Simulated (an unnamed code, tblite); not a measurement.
Spin states of Co(GeH3)(CO)4 (C₄H₃CoGeO₄), formally d⁸, each relaxed with r2SCAN-D4/def2-SVP in the unnamed code. Electronic energies in the gas phase.

The xTB rows come from tblite.

Singlet geometry (C3v within 0.1 Å):

```xyz
13

Co   -0.457    0.116    0.439
Ge    1.255   -0.321   -1.205
H     0.849   -1.520   -2.077
H     2.586   -0.638   -0.503
H     1.443    0.912   -2.105
C    -1.716    0.437    1.647
O    -2.530    0.645    2.427
C    -0.070   -1.543    0.938
O     0.176   -2.617    1.267
C    -1.456    0.349   -1.010
O    -2.110    0.502   -1.944
C     0.657    1.417    0.909
O     1.374    2.261    1.219
```

Triplet geometry (Cs within 0.1 Å):

| atom | x (Å) | y (Å) | z (Å) |
| --- | --- | --- | --- |
| Co1 | 0.628 | -0.228 | -0.204 |
| Ge2 | -1.486 | -0.148 | 1.084 |
| H3 | -1.460 | -1.322 | 2.092 |
| H4 | -2.750 | -0.330 | 0.217 |
| H5 | -1.664 | 1.145 | 1.907 |
| C6 | 2.400 | -0.554 | -1.057 |
| O7 | 3.183 | -0.239 | -1.834 |
| C8 | -0.335 | -1.519 | -1.181 |
| O9 | -1.139 | -2.154 | -1.698 |
| C10 | 1.272 | 0.668 | 1.321 |
| O11 | 1.406 | 1.309 | 2.264 |
| C12 | 0.149 | 1.224 | -1.165 |
| O13 | -0.205 | 2.148 | -1.745 |

Run but left out: HF/def2-SVP, MP2/def2-SVP (singlet: restricted singlet, unstable towards broken spin symmetry).

Only these spin states were relaxed.

Estimate which spin state lies lowest at each of these levels, and by how much: GFN1-xTB; GFN2-xTB; PBE-D4/def2-SVP; PBE0-D4/def2-SVP.


```tsv
level	triplet − singlet (kcal/mol)	lowest of these
GFN1-xTB	59.7	singlet
GFN2-xTB	48.8	singlet
PBE-D4/def2-SVP	53.4	singlet
PBE0-D4/def2-SVP	39.8	singlet
```

The xTB methods have no spin-polarisation term.

```
  state  donor atoms  mean metal–ligand distance (Å)  range (Å)  Mulliken spin on the metal (PBE0)
singlet            5                           1.903  1.77–2.41                                  0
triplet            5                           2.008  1.81–2.48                               1.62
```

⟨S²⟩ at PBE0-D4/def2-TZVP: singlet 0.00 (pure 0.00).

Wall times with 13 atoms in the input: PBE-D4/def2-SVP single point in the unnamed code (2 runs), 2.5 to 4.9 s each on 4 threads; PBE0-D4/def2-SVP single point in the unnamed code (2 runs), 4.6 to 9.5 s each on 4 threads; r2SCAN-D4/def2-SVP relaxation in the unnamed code (2 runs), 29 s to 2.9 min each on 4 threads. They ran on AMD EPYC 7R43. The times give a sense of scale, and aren't a controlled comparison. The hosts were shared, and the unnamed code was a development build.
